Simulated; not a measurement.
Compare A (`[AlH2][CH]1O[SiH2]1`) with its isomer B (`O[SiH]1[CH2][AlH]1`).

Program: an electronic-structure code. Geometries: PBE0-D4/def2-TZVP. ΔE: electronic, gas phase. CBS: MP2 limit from def2 TZ/QZ plus the TZ coupled-cluster correction, frozen cores. DFT in def2-TZVPP. B3LYP here is the variant with VWN-RPA as its local correlation; programs differ in this. One conformer a species, not always the lowest.

(1) Which isomer does CCSD(T)/CBS put lower? Give the gap. (An estimate is asked.)

(2) Give E(B) − E(A) in kJ/mol with PBE-D4, CCSD(T)/def2-TZVPP, B3LYP, B3LYP-D4, BLYP-D4, CCSD/def2-TZVPP, PBE0-D4. (Estimate.)

(3) Does the order hold for the free energy at 298.15 K (harmonic terms from PBE0-D4)? (An estimate is asked.)

Largest T1 diagnostic: 0.014.

## Answers

(1) The program gave: B, by 88.0 kJ/mol.

(2) The program gave: PBE-D4 -92.5, CCSD(T)/def2-TZVPP -85.5, B3LYP -81.1, B3LYP-D4 -80.4, BLYP-D4 -73.7, CCSD/def2-TZVPP -85.8, PBE0-D4 -97.6. None reverses the order clearly.

(3) The calculation gave: Yes: G(B) − G(A) = -81.7 kJ/mol, for one conformer each. Modes under 60 cm⁻¹, often nearly free rotors, make the harmonic entropy too high.

Leaving LDA and LC-ωPBE aside and taking each functional with its dispersion term where it has one, the values, not all of them listed here, spread over 23.9 kJ/mol, from HSE06-D4 to BLYP-D4. LDA lies −12.0 kJ/mol from PBE without D4. In def2-TZVPP, CCSD(T) changes the Hartree–Fock value by −9.0 kJ/mol (the triples alone add +0.3 kJ/mol) and MP2 changes it by −9.9 kJ/mol.

Wall times of runs on species here (9 atoms): BLYP-D4/def2-TZVPP single point (2 runs), 2.8 s each; LC-wPBE/def2-TZVPP single point (2 runs), 3 to 3.6 s each; CCSD(T)/def2-TZVPP single point (2 runs), 50 to 75 s each; PBE0-D4/def2-TZVP vibrational analysis (2 runs), 1.7 to 2.5 min each. They ran on 2 threads of Arm Neoverse V1 or Intel Xeon Platinum 8488C. The hosts were shared, so the times are rough. The program was a development build.
